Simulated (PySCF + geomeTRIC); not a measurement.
Calculation: BP86-D3(BJ)/def2-SVP (PySCF + geomeTRIC). fastk is a local helper that only speeds up exchange builds. No frequencies were computed at this level.

```python
import json, numpy as np
from pyscf import gto, dft
from fastk import lowrank_exchange
atoms = """
Ti     0.004704     0.057082    -0.396128
N     -1.610415    -0.677671    -0.709420
C     -2.519144    -1.219442     0.270595
C     -2.086110    -0.818067    -2.065403
H     -3.494151    -0.705657     0.235062
H     -2.700858    -2.291785     0.092408
H     -2.092899    -1.096069     1.274794
H     -2.198685    -1.880374    -2.338097
H     -3.068333    -0.334224    -2.195524
H     -1.366307    -0.352204    -2.755183
N     -0.120156     1.862841    -0.573557
C     -1.202356     2.650263    -1.110103
C      1.161186     2.526072    -0.688817
H     -1.248249     3.636116    -0.621640
H     -1.074755     2.819473    -2.194582
H     -2.150414     2.129262    -0.936306
H      1.429428     2.696869    -1.747183
H      1.142881     3.504751    -0.183545
H      1.942972     1.908194    -0.220266
S      1.550584    -0.803897    -1.901010
H      2.325577    -1.122937    -0.850379
S      0.753936    -0.304764     1.789625
H      0.333486     0.892375     2.213090
"""
def scf(charge, spin, dm0=None):
    mol = gto.M(atom=atoms, basis='def2-svp', ecp={}, charge=charge, spin=spin, verbose=3, max_memory=10080)
    mf = dft.KS(mol, xc='bp86').density_fit(auxbasis="def2-universal-jkfit")
    mf.disp = 'd3bj'
    mf.grids.level = 3
    mf.conv_tol = 1e-8
    mf.max_cycle = 120
    mf.level_shift = 0.25
    mf.kernel(dm0)
    if not mf.converged:
        mf = mf.newton().run(mf.mo_coeff, mf.mo_occ).undo_soscf()
    return mf
mf = scf(0, 0)
from pyscf.geomopt.geometric_solver import kernel as optimize
path = []
done, mol = optimize(mf, maxsteps=120, assert_convergence=False, callback=lambda env: path.append((env["energy"], bool(env["g_scanner"].converged))))
res = dict(converged=bool(done and path[-1][1]), energy=path[-1][0], path=[e for e, c in path], xyz=mol.atom_coords(unit="Angstrom").tolist(), nao=mol.nao)
json.dump(res, open("result.json", "w"))
```

Output:

```
converged SCF energy = -1916.03348376135
Geometry optimization cycle 1
converged SCF energy = -1916.03348372787
cycle 1: E = -1916.03348373  dE = -1916.03  norm(grad) = 0.0729594
Geometry optimization cycle 2
converged SCF energy = -1916.04103623488
cycle 2: E = -1916.04103623  dE = -0.00755251  norm(grad) = 0.0143888
Geometry optimization cycle 3
converged SCF energy = -1916.04167819536
cycle 3: E = -1916.0416782  dE = -0.00064196  norm(grad) = 0.00989733
Geometry optimization cycle 4
converged SCF energy = -1916.04266246289
cycle 4: E = -1916.04266246  dE = -0.000984268  norm(grad) = 0.00954701
Geometry optimization cycle 5
converged SCF energy = -1916.04297062021
cycle 5: E = -1916.04297062  dE = -0.000308157  norm(grad) = 0.00781913
Geometry optimization cycle 6
converged SCF energy = -1916.04325363659
cycle 6: E = -1916.04325364  dE = -0.000283016  norm(grad) = 0.00455929
Geometry optimization cycle 7
converged SCF energy = -1916.04340428993
cycle 7: E = -1916.04340429  dE = -0.000150653  norm(grad) = 0.00426502
Geometry optimization cycle 8
converged SCF energy = -1916.04361056723
cycle 8: E = -1916.04361057  dE = -0.000206277  norm(grad) = 0.00541823
Geometry optimization cycle 9
converged SCF energy = -1916.04376129635
cycle 9: E = -1916.0437613  dE = -0.000150729  norm(grad) = 0.00596631
Geometry optimization cycle 10
converged SCF energy = -1916.04392410182
cycle 10: E = -1916.0439241  dE = -0.000162805  norm(grad) = 0.00462085
Geometry optimization cycle 11
converged SCF energy = -1916.04408802003
cycle 11: E = -1916.04408802  dE = -0.000163918  norm(grad) = 0.00417958
Geometry optimization cycle 12
converged SCF energy = -1916.04423618056
cycle 12: E = -1916.04423618  dE = -0.000148161  norm(grad) = 0.00461071
Geometry optimization cycle 13
converged SCF energy = -1916.04433394098
cycle 13: E = -1916.04433394  dE = -9.77604e-05  norm(grad) = 0.00410935
Geometry optimization cycle 14
converged SCF energy = -1916.04441089595
cycle 14: E = -1916.0444109  dE = -7.6955e-05  norm(grad) = 0.0033062
Geometry optimization cycle 15
converged SCF energy = -1916.04446410976
cycle 15: E = -1916.04446411  dE = -5.32138e-05  norm(grad) = 0.002863
Geometry optimization cycle 16
converged SCF energy = -1916.04450983379
cycle 16: E = -1916.04450983  dE = -4.5724e-05  norm(grad) = 0.00246487
Geometry optimization cycle 17
converged SCF energy = -1916.04455076078
cycle 17: E = -1916.04455076  dE = -4.0927e-05  norm(grad) = 0.00229368
Geometry optimization cycle 18
converged SCF energy = -1916.04459318196
cycle 18: E = -1916.04459318  dE = -4.24212e-05  norm(grad) = 0.0028408
Geometry optimization cycle 19
converged SCF energy = -1916.04464780135
cycle 19: E = -1916.0446478  dE = -5.46194e-05  norm(grad) = 0.00396611
Geometry optimization cycle 20
converged SCF energy = -1916.04472961444
cycle 20: E = -1916.04472961  dE = -8.18131e-05  norm(grad) = 0.0055032
Geometry optimization cycle 21
converged SCF energy = -1916.04483099231
cycle 21: E = -1916.04483099  dE = -0.000101378  norm(grad) = 0.00629896
Geometry optimization cycle 22
converged SCF energy = -1916.04497073548
cycle 22: E = -1916.04497074  dE = -0.000139743  norm(grad) = 0.00560425
Geometry optimization cycle 23
converged SCF energy = -1916.04509085784
cycle 23: E = -1916.04509086  dE = -0.000120122  norm(grad) = 0.00450279
Geometry optimization cycle 24
converged SCF energy = -1916.04512365562
cycle 24: E = -1916.04512366  dE = -3.27978e-05  norm(grad) = 0.00481359
Geometry optimization cycle 25
converged SCF energy = -1916.04518578652
cycle 25: E = -1916.04518579  dE = -6.21309e-05  norm(grad) = 0.00294578
Geometry optimization cycle 26
converged SCF energy = -1916.04520923903
cycle 26: E = -1916.04520924  dE = -2.34525e-05  norm(grad) = 0.00167201
Geometry optimization cycle 27
converged SCF energy = -1916.04522515232
cycle 27: E = -1916.04522515  dE = -1.59133e-05  norm(grad) = 0.00157621
Geometry optimization cycle 28
converged SCF energy = -1916.04523338179
cycle 28: E = -1916.04523338  dE = -8.22948e-06  norm(grad) = 0.00140512
Geometry optimization cycle 29
converged SCF energy = -1916.04523814804
cycle 29: E = -1916.04523815  dE = -4.76625e-06  norm(grad) = 0.000776656
Geometry optimization cycle 30
converged SCF energy = -1916.04524093816
cycle 30: E = -1916.04524094  dE = -2.79012e-06  norm(grad) = 0.0004334
Geometry optimization cycle 31
converged SCF energy = -1916.04524312459
cycle 31: E = -1916.04524312  dE = -2.18643e-06  norm(grad) = 0.000629949
Geometry optimization cycle 32
converged SCF energy = -1916.04524489568
cycle 32: E = -1916.0452449  dE = -1.77109e-06  norm(grad) = 0.000633799
Geometry optimization cycle 33
converged SCF energy = -1916.04524597897
cycle 33: E = -1916.04524598  dE = -1.08328e-06  norm(grad) = 0.000392827
Geometry optimization cycle 34
converged SCF energy = -1916.04524660279
cycle 34: E = -1916.0452466  dE = -6.23821e-07  norm(grad) = 0.000290247
Geometry optimization cycle 35
converged SCF energy = -1916.04524655722
cycle 35: E = -1916.04524656  dE = 4.55657e-08  norm(grad) = 0.000494778
Geometry optimization cycle 36
converged SCF energy = -1916.0452469951
cycle 36: E = -1916.045247  dE = -4.37881e-07  norm(grad) = 0.00052554
Geometry optimization cycle 37
converged SCF energy = -1916.04524757895
cycle 37: E = -1916.04524758  dE = -5.8385e-07  norm(grad) = 0.000314539
Geometry optimization cycle 38
converged SCF energy = -1916.04524813371
cycle 38: E = -1916.04524813  dE = -5.54756e-07  norm(grad) = 0.000169784
Geometry optimization cycle 39
converged SCF energy = -1916.04524891063
cycle 39: E = -1916.04524891  dE = -7.76919e-07  norm(grad) = 0.000287786
<class 'geometric.internal.Distance'> : 24
<class 'geometric.internal.Angle'> : 46
<class 'geometric.internal.OutOfPlane'> : 9
<class 'geometric.internal.Dihedral'> : 92
<class 'geometric.internal.TranslationX'> : 1
<class 'geometric.internal.TranslationY'> : 1
<class 'geometric.internal.TranslationZ'> : 1
<class 'geometric.internal.RotationA'> : 1
<class 'geometric.internal.RotationB'> : 1
<class 'geometric.internal.RotationC'> : 1
Step    0 : Gradient = 1.521e-02/4.383e-02 (rms/max) Energy = -1916.0334837279
Step    1 : Displace = 6.041e-02/9.752e-02 (rms/max) Trust = 1.000e-01 (=) Grad = 3.000e-03/8.775e-03 (rms/max) E (change) = -1916.0410362349 (-7.553e-03) Quality = 0.982
Step    2 : Displace = 2.435e-02/5.889e-02 (rms/max) Trust = 1.414e-01 (+) Grad = 2.064e-03/6.811e-03 (rms/max) E (change) = -1916.0416781954 (-6.420e-04) Quality = 1.632
Step    3 : Displace = 5.957e-02/1.315e-01 (rms/max) Trust = 2.000e-01 (+) Grad = 1.991e-03/5.149e-03 (rms/max) E (change) = -1916.0426624629 (-9.843e-04) Quality = 1.197
Step    4 : Displace = 2.576e-02/5.849e-02 (rms/max) Trust = 2.828e-01 (+) Grad = 1.630e-03/4.086e-03 (rms/max) E (change) = -1916.0429706202 (-3.082e-04) Quality = 1.490
Step    5 : Displace = 3.258e-02/6.536e-02 (rms/max) Trust = 3.000e-01 (+) Grad = 9.507e-04/2.495e-03 (rms/max) E (change) = -1916.0432536366 (-2.830e-04) Quality = 1.274
Step    6 : Displace = 2.074e-02/3.829e-02 (rms/max) Trust = 3.000e-01 (=) Grad = 8.893e-04/2.559e-03 (rms/max) E (change) = -1916.0434042899 (-1.507e-04) Quality = 1.511
Step    7 : Displace = 3.410e-02/6.317e-02 (rms/max) Trust = 3.000e-01 (=) Grad = 1.130e-03/2.595e-03 (rms/max) E (change) = -1916.0436105672 (-2.063e-04) Quality = 1.350
Step    8 : Displace = 3.144e-02/6.016e-02 (rms/max) Trust = 3.000e-01 (=) Grad = 1.244e-03/2.518e-03 (rms/max) E (change) = -1916.0437612963 (-1.507e-04) Quality = 1.175
Step    9 : Displace = 2.844e-02/5.245e-02 (rms/max) Trust = 3.000e-01 (=) Grad = 9.635e-04/2.388e-03 (rms/max) E (change) = -1916.0439241018 (-1.628e-04) Quality = 1.406
Step   10 : Displace = 2.526e-02/6.640e-02 (rms/max) Trust = 3.000e-01 (=) Grad = 8.715e-04/2.312e-03 (rms/max) E (change) = -1916.0440880200 (-1.639e-04) Quality = 1.500
Step   11 : Displace = 3.003e-02/8.572e-02 (rms/max) Trust = 3.000e-01 (=) Grad = 9.614e-04/2.229e-03 (rms/max) E (change) = -1916.0442361806 (-1.482e-04) Quality = 1.403
Step   12 : Displace = 2.384e-02/6.645e-02 (rms/max) Trust = 3.000e-01 (=) Grad = 8.569e-04/2.398e-03 (rms/max) E (change) = -1916.0443339410 (-9.776e-05) Quality = 1.462
Step   13 : Displace = 1.993e-02/5.569e-02 (rms/max) Trust = 3.000e-01 (=) Grad = 6.894e-04/2.245e-03 (rms/max) E (change) = -1916.0444108959 (-7.695e-05) Quality = 1.412
Step   14 : Displace = 1.438e-02/4.542e-02 (rms/max) Trust = 3.000e-01 (=) Grad = 5.970e-04/1.487e-03 (rms/max) E (change) = -1916.0444641098 (-5.321e-05) Quality = 1.478
Step   15 : Displace = 1.491e-02/4.844e-02 (rms/max) Trust = 3.000e-01 (=) Grad = 5.140e-04/1.239e-03 (rms/max) E (change) = -1916.0445098338 (-4.572e-05) Quality = 1.476
Step   16 : Displace = 1.685e-02/5.168e-02 (rms/max) Trust = 3.000e-01 (=) Grad = 4.783e-04/1.356e-03 (rms/max) E (change) = -1916.0445507608 (-4.093e-05) Quality = 1.494
Step   17 : Displace = 2.079e-02/5.835e-02 (rms/max) Trust = 3.000e-01 (=) Grad = 5.923e-04/1.812e-03 (rms/max) E (change) = -1916.0445931820 (-4.242e-05) Quality = 1.531
Step   18 : Displace = 2.932e-02/7.591e-02 (rms/max) Trust = 3.000e-01 (=) Grad = 8.270e-04/2.138e-03 (rms/max) E (change) = -1916.0446478014 (-5.462e-05) Quality = 1.580
Step   19 : Displace = 4.966e-02/1.214e-01 (rms/max) Trust = 3.000e-01 (=) Grad = 1.147e-03/3.384e-03 (rms/max) E (change) = -1916.0447296144 (-8.181e-05) Quality = 1.459
Step   20 : Displace = 5.847e-02/1.212e-01 (rms/max) Trust = 3.000e-01 (=) Grad = 1.313e-03/3.888e-03 (rms/max) E (change) = -1916.0448309923 (-1.014e-04) Quality = 1.358
Step   21 : Displace = 4.751e-02/8.995e-02 (rms/max) Trust = 3.000e-01 (=) Grad = 1.169e-03/2.759e-03 (rms/max) E (change) = -1916.0449707355 (-1.397e-04) Quality = 1.389
Step   22 : Displace = 4.320e-02/9.686e-02 (rms/max) Trust = 3.000e-01 (=) Grad = 9.389e-04/2.649e-03 (rms/max) E (change) = -1916.0450908578 (-1.201e-04) Quality = 1.169
Step   23 : Displace = 2.785e-02/8.379e-02 (rms/max) Trust = 3.000e-01 (=) Grad = 1.004e-03/2.594e-03 (rms/max) E (change) = -1916.0451236556 (-3.280e-05) Quality = 0.412
Step   24 : Displace = 2.274e-02/7.224e-02 (rms/max) Trust = 3.000e-01 (=) Grad = 6.142e-04/1.698e-03 (rms/max) E (change) = -1916.0451857865 (-6.213e-05) Quality = 1.278
Step   25 : Displace = 1.119e-02/2.796e-02 (rms/max) Trust = 3.000e-01 (=) Grad = 3.486e-04/8.657e-04 (rms/max) E (change) = -1916.0452092390 (-2.345e-05) Quality = 1.338
Step   26 : Displace = 9.689e-03/2.010e-02 (rms/max) Trust = 3.000e-01 (=) Grad = 3.287e-04/1.018e-03 (rms/max) E (change) = -1916.0452251523 (-1.591e-05) Quality = 1.253
Step   27 : Displace = 8.453e-03/1.448e-02 (rms/max) Trust = 3.000e-01 (=) Grad = 2.930e-04/6.879e-04 (rms/max) E (change) = -1916.0452333818 (-8.229e-06) Quality = 1.189
Step   28 : Displace = 4.148e-03/7.710e-03 (rms/max) Trust = 3.000e-01 (=) Grad = 1.619e-04/3.835e-04 (rms/max) E (change) = -1916.0452381480 (-4.766e-06) Quality = 1.165
Step   29 : Displace = 2.414e-03/5.863e-03 (rms/max) Trust = 3.000e-01 (=) Grad = 9.037e-05/2.369e-04 (rms/max) E (change) = -1916.0452409382 (-2.790e-06) Quality = 1.198
Step   30 : Displace = 3.183e-03/5.655e-03 (rms/max) Trust = 3.000e-01 (=) Grad = 1.314e-04/3.758e-04 (rms/max) E (change) = -1916.0452431246 (-2.186e-06) Quality = 1.361
Step   31 : Displace = 3.087e-03/5.736e-03 (rms/max) Trust = 3.000e-01 (=) Grad = 1.322e-04/3.030e-04 (rms/max) E (change) = -1916.0452448957 (-1.771e-06) Quality = 1.353
Step   32 : Displace = 3.072e-03/6.348e-03 (rms/max) Trust = 3.000e-01 (=) Grad = 8.191e-05/1.887e-04 (rms/max) E (change) = -1916.0452459790 (-1.083e-06) Quality = 0.997
Step   33 : Displace = 1.991e-03/4.588e-03 (rms/max) Trust = 3.000e-01 (=) Grad = 6.052e-05/1.346e-04 (rms/max) E (change) = -1916.0452466028 (-6.238e-07) Quality = 0.723
Step   34 : Displace = 1.797e-03/4.027e-03 (rms/max) Trust = 3.000e-01 (=) Grad = 1.032e-04/2.260e-04 (rms/max) E (change) = -1916.0452465572 (+4.557e-08) Quality = -0.057
Step   35 : Displace = 9.719e-04/2.119e-03 (rms/max) Trust = 8.983e-04 (-) Grad = 1.096e-04/2.453e-04 (rms/max) E (change) = -1916.0452469951 (-4.379e-07) Quality = 0.508
Step   36 : Displace = 8.939e-04/2.333e-03 (rms/max) Trust = 8.983e-04 (=) Grad = 6.559e-05/1.369e-04 (rms/max) E (change) = -1916.0452475790 (-5.838e-07) Quality = 0.564
Step   37 : Displace = 9.599e-04/2.133e-03 (rms/max) Trust = 8.983e-04 (=) Grad = 3.540e-05/8.313e-05 (rms/max) E (change) = -1916.0452481337 (-5.548e-07) Quality = 0.423
Step   38 : Displace = 8.757e-04/1.653e-03 (rms/max) Trust = 8.983e-04 (=) Grad = 6.001e-05/1.421e-04 (rms/max) E (change) = -1916.0452489106 (-7.769e-07) Quality = 0.495
Converged! =D
```

Cost: very roughly 60 core-minutes.
